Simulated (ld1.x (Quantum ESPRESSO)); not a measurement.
**Co (Z = 27): TM pseudisation with PBE, scalar-relativistic reference atom.**

* Element: cobalt (Co)
* Generator: ld1.x (Quantum ESPRESSO) 7.5
* Type: norm-conserving Troullier–Martins (Kleinman–Bylander form)
* Functional: PBE
* Relativity: scalar-relativistic
* Frozen core: [Ne]
* Valence charge: 17
* Reference configuration: 3s2 3p6 3d7 4s1.5 4p0 (charge +0.5)
* Partial waves: 3s (bound): rc 1.25 bohr; 3p (bound): rc 1.30 bohr; 3d (bound): rc 1.30 bohr
* Local potential: the d channel
* Core correction: none

Occupied shells without a wave of their own: 4s. They enter only through the test configuration that unscreens the potential.

All-electron outer shells of the reference configuration (PBE, scalar-relativistic, ld1.x):

| shell | level (eV) | outermost node (bohr) | outermost maximum (bohr) |
| --- | --- | --- | --- |
| 2p | -774.09 | – | 0.17 |
| 3s | -106.61 | 0.31 | 0.66 |
| 3p | -69.85 | 0.28 | 0.68 |
| 3d | -12.39 | – | 0.66 |
| 4s | -8.99 | 0.96 | 2.26 |
| 4p | -4.21 | 1.05 | 2.94 |

Question: Estimate the cutoffs (Ry, on a coarse ladder) from which the occupation-weighted sum of valence levels, in a spherical-Bessel basis at the reference potential, stays within 10 and 1 mRy of its value at 400 Ry.

Answer: 140 Ry and 230 Ry.

Question: Does the potential have ghost states?

Answer: No extra level below or beside the all-electron valence levels (s, p, d, f tested).

Question: Tests: 3s2 3p6 3d7 4s2 4p0; 3s2 3p6 3d7 4s1 4p0; 3s2 3p6 3d7 4s0 4p0; 3s2 3p6 3d5 4s0 4p0; 3s2 3p6 3d8 4s0 4p0; 3s2 3p6 3d7 4s0 4p1; 3s2 3p6 3d6 4s2 4p0. Which has the largest error in its energy relative to the reference configuration, and how large is it?

Answer: 3s2 3p6 3d5 4s0 4p0, with -4521 meV (all-electron minus pseudo) on +113.44 eV.

Run time: the run behind this needed 2.8 s of wall time on one thread (processor not recorded).
